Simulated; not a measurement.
C2HBF−: structure from calculated spectroscopic constants

These gas-phase data were calculated for one isomer of C2HBF− at PBE-D3(BJ)/def2-SVPD (harmonic, unscaled wavenumbers; equilibrium rotational constants with average atomic masses):

- rotational constants: 55.95, 4.367, 4.051 GHz
- all wavenumbers above 1500 cm⁻¹: 2421, 1994

Candidates:

(1) `[CH-]=C=BF`, a singlet
(2) `[C-]#CBF`, a singlet

**Question.** Which structure fits?

**Answer.** Candidate (2). The band at 2421 cm⁻¹ lies where the B–H stretch is expected; (1) has no mode between 2350 and 2900 cm⁻¹.

The same quantities for all candidates:

```tsv
	rotational constants (GHz)	wavenumbers above 1500 cm⁻¹	E above the lowest, PBE-D3(BJ)/def2-SVPD (kcal/mol)
(1)	85.53, 4.028, 3.847	3161, 1854	37.8
(2)	55.95, 4.367, 4.051	2421, 1994	0.0
```

Harmonic stretches to hydrogen usually lie a few per cent above observed fundamentals. Programs: an electronic-structure code.

Time and hardware: 4 timed runs behind this (inputs of 5 atoms) took 9 to 31 s of wall time each, on one thread of Arm Neoverse V1. The hosts were shared, and the program was a development build.
